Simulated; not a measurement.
Correlation energies from several functionals, in hartree. Species: Mt4+ [Rn] 5f14 6d5; Bi3+ [Hg]; Bh [Rn] 5f14 6d5 7s2; Mn [Ar] 3d5 4s2. Calculated with a radial shooting solver on a logarithmic mesh with Libxc functionals: non-relativistic Kohn-Sham, LDA (Slater exchange, Perdew-Wang correlation), spin-polarised, spherical densities, point nucleus. Every spin shell is full or empty, so the densities are truly spherical. Functionals are evaluated on that one density, not self-consistently.

| functional | Mt4+ | Bi3+ | Bh | Mn |
|---|---|---|---|---|
| PW92 | -11.601 | -8.5231 | -11.543 | -2.0528 |
| PZ | -11.611 | -8.5311 | -11.554 | -2.0421 |
| Wigner | -5.6435 | -4.3537 | -5.7136 | -1.2148 |
| Chachiyo | -11.485 | -8.4329 | -11.425 | -2.0125 |
| PBEsol | -7.7932 | -5.6061 | -7.7626 | -1.2048 |
| LYP | -5.9030 | -4.4179 | -5.9088 | -1.0860 |
| AM05 | -11.013 | -8.0389 | -10.947 | -1.8798 |
| OP (B88) | -5.8286 | -4.3381 | -5.8198 | -1.0375 |
| TPSS | -7.0062 | -5.0096 | -6.9718 | -1.0462 |
| revTPSS | -7.0501 | -5.0492 | -7.0220 | -1.0682 |
| SCAN | -7.0563 | -5.0404 | -7.0533 | -1.0591 |
| r2SCAN | -7.0541 | -5.0562 | -7.0552 | -1.0672 |
| B95 | -8.8047 | -6.2498 | -8.7285 | -1.2338 |

Timing: 4 timed runs behind this needed 0.15 to 0.32 s of wall time each, on one thread (processor not recorded).
